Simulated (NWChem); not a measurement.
System: BNH3Cl2F; SMILES of its parts FB(Cl)Cl.N

```xyz
8

B      0.2717    -0.0001     0.1621
F      1.1413    -0.0001     1.2080
Cl    -0.7164    -1.5412     0.0270
Cl    -0.7164     1.5413     0.0271
N      1.2128     0.0000    -1.1739
H      0.6311     0.0301    -2.0130
H      1.7829    -0.8491    -1.2008
H      1.8248     0.8199    -1.1708
```
Atoms are numbered in this order, from 1.

Geometry: optimised at PBE0/def2-SVP.

Q: List the 4 lowest vertical singlet excitations from BHandHLYP/6-31+G* (spherical d), full TDDFT (NWChem).

A: 
| state | energy (eV) | oscillator strength | leading excitation (squared amplitude) |
|---|---|---|---|
| S1 | 7.00 | 0.011 | HOMO → LUMO (0.96) |
| S2 | 7.42 | 0.000 | HOMO−1 → LUMO (0.95) |
| S3 | 7.67 | 0.116 | HOMO−2 → LUMO (0.95) |
| S4 | 7.87 | 0.059 | HOMO−3 → LUMO (0.88) |
